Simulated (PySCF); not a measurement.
Cartesian coordinates in Å; atom numbers follow the order of the lines, from 1:
```xyz
21

W     0.525   -0.482   -1.360
O     0.306   -0.355    0.874
C    -0.355    0.288    1.683
C    -0.200    0.013    3.141
C    -1.322    1.337    1.241
H     0.186    0.914    3.646
H    -1.183   -0.202    3.591
H     0.485   -0.828    3.305
H    -2.175    0.843    0.747
H    -0.852    1.978    0.480
H    -1.697    1.945    2.073
C     0.793   -0.694   -3.314
O     0.947   -0.813   -4.451
C     2.568   -0.690   -1.091
O     3.702   -0.807   -0.993
C    -1.485   -0.274   -1.711
O    -2.601   -0.152   -1.956
C     0.765    1.541   -1.613
O     0.899    2.665   -1.808
C     0.309   -2.536   -1.216
O     0.200   -3.675   -1.195
```

Theoretical values (PySCF 2.14.0 with density-fitted response routines): σ from GIAO-KT2/pcSseg-1 (def2-TZVP on W), PBE0-D3(BJ)/def2-SVP geometry. Averaged over atoms made equivalent by symmetry, fast rotation or ring inversion, one computed conformer, no solvent, scalar relativity only through the core potential.

Chemical shifts δ = σref − σ; 13C (σ = 183.22 ppm) and 1H (σ = 31.18 ppm) vs TMS; H2O for 17O (σ = 330.66 ppm), all at this level.

```json
{"atoms": "C12", "nucleus": "13C", "count": "1", "δ (ppm)": "203.0"}
{"atoms": "O15/O17/O19/O21", "nucleus": "17O", "count": "4", "δ (ppm)": "385.1"}
{"atoms": "O13", "nucleus": "17O", "count": "1", "δ (ppm)": "417.6"}
{"atoms": "H6/H7/H8/H9/H10/H11", "nucleus": "1H", "count": "6", "δ (ppm)": "2.31"}
{"atoms": "C4/C5", "nucleus": "13C", "count": "2", "δ (ppm)": "31.4"}
{"atoms": "O2", "nucleus": "17O", "count": "1", "δ (ppm)": "?"}
{"atoms": "C3", "nucleus": "13C", "count": "1", "δ (ppm)": "209.2"}
{"atoms": "C14/C16/C18/C20", "nucleus": "13C", "count": "4", "δ (ppm)": "?"}
```

Q: Complete the table.

A: 
- C14/C16/C18/C20: 189.2 ppm, carbon bonded to O, W
- O2: 509.9 ppm, oxygen bonded to C, W

W is described by an effective core potential, so it has no shielding of its own here; spin–orbit effects on the atoms bonded to it, which can be large, are absent, and the values of these neighbours are rough. Shifts are as computed, not scaled to solution data. Of 1211 compounds with measured shifts, 218 miss one by over three times the rms of a fit or turn the order of signals round; such compounds aren't used in these exercises. Unscaled 17O shifts of doubly bonded oxygen tend to come out too high, by tens of ppm or more. Experimental scales use liquid or dissolved standards, which lie at an offset from isolated H2O (liquid H2O: subtract about 36 ppm).

The KT2/pcSseg-1 W:def2-TZVP NMR shielding run behind this (21 atoms in its input) took 73 s of wall time on 2 threads of Intel Xeon Platinum 8488C, with a peak memory of 2.2 GiB. The host was shared, so the time is rough.
